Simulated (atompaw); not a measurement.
Lu: PAW (atompaw) pseudisation with PBE, scalar-relativistic reference atom.

The input file (atompaw 4.2.0.5):

```
Lu 71
GGA-PBE scalarrelativistic loggrid 2001 logderivrange -3 5 201
6 6 5 4 0 0
6 1 0
5 2 1
0 0 0
c
c
c
c
c
v
c
c
c
c
v
c
c
v
v
3
3.00 3.00 2.15 1.50
y
0.1
n
y
3.2
n
y
2.3
n
y
2.65
n
modrrkj vanderbiltortho sinc
4 0 troulliermartins
3.00
3.00
3.00
3.00
2.45
3.00
0.70
0.70
PWSCFOUT
UPFDX 0.0125d0 UPFXMIN -7.d0 UPFZMESH 71.d0
END
```

Command:

```bash
atompaw < Lu.input > Lu.log
```

Output (summary file):

```
[... start of the log left out ...]
         rc =    3.0138951107168253
        irc =         1520
   rc_shape =    3.0138951107168253
    rc_vloc =    2.1580596316952967
    rc_core =    1.5036759669380597
   Vloc: Norm-conserving Troullier-Martins with l= 4;e=   0.0000E+00
   Projector type: modified RKKJ projectors + Vanderbilt ortho.
   Sinc^2 compensation charge shape zeroed at rc

 Number of basis functions     8
 No.   n  nodes  l      Energy         Cp coeff         Occ
  1    6    5    0   -0.3424577E+00 -0.2348612E+01  0.2000000E+01
  2  999    6    0    0.1000000E+00 -0.5730067E+00  0.0000000E+00
  3    6    4    1   -0.9883397E-01 -0.6094411E+02  0.0000000E+00
  4  999    5    1    0.3200000E+01 -0.1598060E-01  0.0000000E+00
  5    5    2    2   -0.1285906E+00 -0.3140582E+01  0.1000000E+01
  6  999    3    2    0.2300000E+01 -0.9222887E+00  0.0000000E+00
  7    4    0    3   -0.7073447E+00  0.5210305E-01  0.1400000E+02
  8  999    1    3    0.2650000E+01  0.5033070E-02  0.0000000E+00

 Eigenvalues of overlap operator (in the basis of projectors):
    1       -9.07000646E-02
    2        6.15750356E-03
    3        2.96545609E-02
    4        3.76281284E+00
    5        6.03977300E+00
    6        1.19221169E+01
    7        8.81120952E+01
    8        3.52922896E+02

The overlap operator has at least one negative eigenvalue!
It might be not positive definite...
Program is stopping.
This probably means that your projectors are too similar
or that your PAW basis is incomplete.
Advice: try to change your input parameters (f.i. : reference energies).
```

The run stopped because the overlap operator built from these waves and projectors is not positive definite.

The run took about 6.9 s on one core of a shared server CPU.
